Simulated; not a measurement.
Consider the redistribution: `CC(C)[O][ZnH]` + `NB(F)[SiH2]Cl` → `Cl[SiH2][ZnH]` + `CC(C)OB(N)F`.

Computed with an electronic-structure code on PBE0-D4/def2-TZVP structures; ΔE is electronic, products minus reactants. CCSD(T)/CBS is the MP2 limit (def2-TZVPP, def2-QZVPP) plus CCSD(T) − MP2 in def2-TZVPP, frozen cores. DFT in def2-TZVPP. B3LYP here is the variant with VWN-RPA as its local correlation; programs differ in this. Scalar relativity is left out up to krypton. One conformer a species, not always the lowest.

Q: Is it downhill or uphill in electronic energy at CCSD(T)/CBS, and by how much? (An estimate is asked.)

A: Computed: Downhill: ΔE = -103.3 kJ/mol.

Q: What do these levels give: PBE0-D4, B3LYP-D4, PBE, HF/def2-TZVPP, HF/def2-QZVPP, SCS-MP2/def2-QZVPP? (Best estimate.)

A: The calculation gave: PBE0-D4 -110.9, B3LYP-D4 -106.8, PBE -101.5, HF/def2-TZVPP -132.4, HF/def2-QZVPP -129.9, SCS-MP2/def2-QZVPP -101.4 kJ/mol.

Largest T1 diagnostic among the species: 0.015.

In def2-TZVPP, CCSD(T) changes the Hartree–Fock value by +28.3 kJ/mol (the triples alone add +5.0 kJ/mol) and MP2 changes it by +31.6 kJ/mol. The D4 term adds +4.3 kJ/mol with B3LYP and +2.0 kJ/mol with PBE0; it sums over pairs of atoms, weighted by their polarisabilities, and B3LYP, whose exchange is more repulsive, gets the larger term. From PBE to PBE0 (25 % exact exchange), in def2-TZVPP and without D4, ΔE moves by −11.4 kJ/mol.

Wall-clock times of runs on species here (6 to 16 atoms): PBE0-D4/def2-TZVPP single point (4 runs), 1.9 to 6 s each on 2 to 4 threads, plus one NVIDIA H100 GPU for one of the runs; PBE0-D4/def2-TZVP vibrational analysis (3 runs), 68 s to 5.3 min each on 2 to 4 threads, plus one NVIDIA H100 GPU for one of the runs. They ran on various AMD EPYC and Arm Neoverse processors. The hosts and some GPUs were shared, so the times are rough. The program was a development build.
